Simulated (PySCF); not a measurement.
These 3 structures share the formula C9H9FO2. The calculation used PBE0-D3(BJ)/def2-SVP geometry optimisation, gas phase (PySCF). Energies are electronic, without zero-point or thermal terms, for one conformer each. No frequencies were run at this level. Point groups hold within 0.08 Å.

Problem. Rank from lowest to highest electronic energy at this level (kcal/mol).
A. `[CH3:1][CH2:2][O:3][C:4](=[O:5])[c:6]1[cH:7][cH:8][c:9]([F:10])[cH:11][cH:12]1` with C1–C2–O3–C4 179°, C2–O3–C4–O5 0°, O3–C4–C6–C7 179°
B. `[CH3:1][CH2:2][O:3][C:4](=[O:5])[c:6]1[cH:7][cH:8][cH:9][cH:10][c:11]1[F:12]` with C1–C2–O3–C4 83°, C2–O3–C4–O5 1°, O3–C4–C6–C7 179°
C. `[CH3:1][CH2:2][O:3][C:4](=[O:5])[c:6]1[cH:7][cH:8][cH:9][c:10]([F:11])[cH:12]1` with C1–C2–O3–C4 179°, C2–O3–C4–O5 0°, O3–C4–C6–C7 -179°

Solution. A (0.0), C (0.8), B (3.4).

Neighbours under 2.5 kcal/mol apart (CCOC(=O)c1ccc(F)cc1 and CCOC(=O)c1cccc(F)c1) can change places with a better method, another conformer or zero-point energy.

| SMILES | E (Eh) | E rel (kcal/mol) | dipole (D) | point group | A, B, C (MHz) |
| --- | --- | --- | --- | --- | --- |
| CCOC(=O)c1ccc(F)cc1 | -597.60285 | 0.0 | 1.97 | near Cs | 2606, 434.0, 373.8 |
| CCOC(=O)c1cccc(F)c1 | -597.60160 | 0.8 | 0.74 | Cs | 1721, 531.9, 408.4 |
| CCOC(=O)c1ccccc1F | -597.59739 | 3.4 | 1.22 | C1 | 2010, 599.8, 483.5 |

Problem. How do the relative energies change in single points at PBE0/pcSseg-1 (no added dispersion term) on the same geometries?

Solution. 
| SMILES | PBE0-D3(BJ)/def2-SVP (kcal/mol) | PBE0/pcSseg-1 (kcal/mol) | shift |
| --- | --- | --- | --- |
| CCOC(=O)c1ccc(F)cc1 | 0.0 | 0.0 | 0.0 |
| CCOC(=O)c1cccc(F)c1 | 0.8 | 0.7 | -0.1 |
| CCOC(=O)c1ccccc1F | 3.4 | 4.0 | +0.6 |

Each column counts from its own lowest isomer. The order is unchanged; the largest shift is 0.6 kcal/mol.

Problem. As an exercise, what shares would exp(−E/RT) give at 2000 K from these electronic energies alone (no entropy, no degeneracies)?

Solution. RT = 3.974 kcal/mol: CCOC(=O)c1ccc(F)cc1 44.6 %, CCOC(=O)c1cccc(F)c1 36.6 %, CCOC(=O)c1ccccc1F 18.8 %.

Wall times with 21 atoms in the input: PBE0/pcSseg-1 NMR shielding (3 runs), 32 to 69 s each; PBE0-D3(BJ)/def2-SVP geometry optimisation (3 runs), 2.1 to 8.4 min each. They ran on 2 threads of various AMD EPYC and Intel Xeon processors. This isn't a like-for-like benchmark. The hosts were shared with other jobs.
